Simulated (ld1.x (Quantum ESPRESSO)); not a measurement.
Transferability test, TM potential for Mn (Z = 25)

```json
{"Element": "manganese (Mn)", "Generator": "ld1.x (Quantum ESPRESSO) 7.5", "Type": "norm-conserving Troullier–Martins (Kleinman–Bylander form)", "Functional": "PBE", "Relativity": "scalar-relativistic", "Frozen core": "[Ne]", "Valence charge": "15", "Reference configuration": "3s2 3p6 3d5 4s2 4p0", "Partial waves": "3p (bound): rc 1.20 bohr; 3d (bound): rc 1.30 bohr; 3s (bound): rc 0.90 bohr", "Local potential": "the s channel", "Core correction": "none"}
```

Occupied shells without a wave of their own: 4s. They enter only through the test configuration that unscreens the potential.

Energies are relative to the spin-unpolarised reference configuration 3s2 3p6 3d5 4s2 4p0; without spin polarisation the order of configurations can differ from experiment.

```json
{"valence configuration": "3s2 3p6 3d5 4s1 4p0", "charge": "+1", "ΔE all-electron (eV)": "8.416", "error AE − PS (meV)": "-89"}
{"valence configuration": "3s2 3p6 3d5 4s0 4p0", "charge": "+2", "ΔE all-electron (eV)": "24.015", "error AE − PS (meV)": "-228"}
{"valence configuration": "3s2 3p6 3d4 4s0 4p0", "charge": "+3", "ΔE all-electron (eV)": "56.534", "error AE − PS (meV)": "-352"}
{"valence configuration": "3s2 3p6 3d4 4s2 4p0", "charge": "+1", "ΔE all-electron (eV)": "13.187", "error AE − PS (meV)": "+14"}
{"valence configuration": "3s2 3p6 3d5 4s1.5 4p0", "charge": "+0.5", "ΔE all-electron (eV)": "3.361", "error AE − PS (meV)": "-39"}
{"valence configuration": "3s2 3p6 3d5 4s0 4p2", "charge": "0", "ΔE all-electron (eV)": "7.930", "error AE − PS (meV)": "-124"}
{"valence configuration": "3s1 3p6 3d5 4s2 4p0", "charge": "+1", "ΔE all-electron (eV)": "93.506", "error AE − PS (meV)": "-35"}
```

Levels in the configuration 3s2 3p6 3d5 4s0 4p2:

| level | all-electron (eV) | pseudo (eV) |
| --- | --- | --- |
| 3s | -88.940 | -88.993 |
| 3p | -57.659 | -57.708 |
| 3d | -9.696 | -9.744 |
| 4p | -2.728 | -2.754 |

The 4s level has no wave, so the channel is fitted at the deeper level alone: the likely source of the large errors.

Timing: the calculation behind this took 3.3 s of wall time on one thread (processor not recorded).
